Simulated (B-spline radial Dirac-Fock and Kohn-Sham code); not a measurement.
Z = 106 (seaborgium), transition energy 243 keV. Model: a Dirac-Hartree-Slater potential of the neutral atom with a Latter tail (no hole, which puts coefficients of high multipoles low close above an edge), finite nucleus with surface currents. Program: a radial finite-basis atomic code. Subshells that would emit electrons below 1 keV are left out.

Question: A pure transition shows α(K) = 0.0621, L1/L2 = 1.86 and L1/L3 = 3.80. What is its multipolarity?
A. M4
B. M3
C. E1
D. M1
E. E4
F. E3
G. M2
H. E2

Answer: C. For comparison, α(K), L1/L2, L1/L3 are E2 0.111, 0.175, 0.569; E3 0.196, 0.129, 0.588; E4 0.304, 0.111, 0.574; M1 4.99, 5.66, 386; M2 11.3, 5.77, 8.86; M3 15.3, 4.52, 1.60; M4 18.9, 3.68, 0.646.

Values without a named source are computed, but for edge energies of neutral atoms, which are taken from tables.
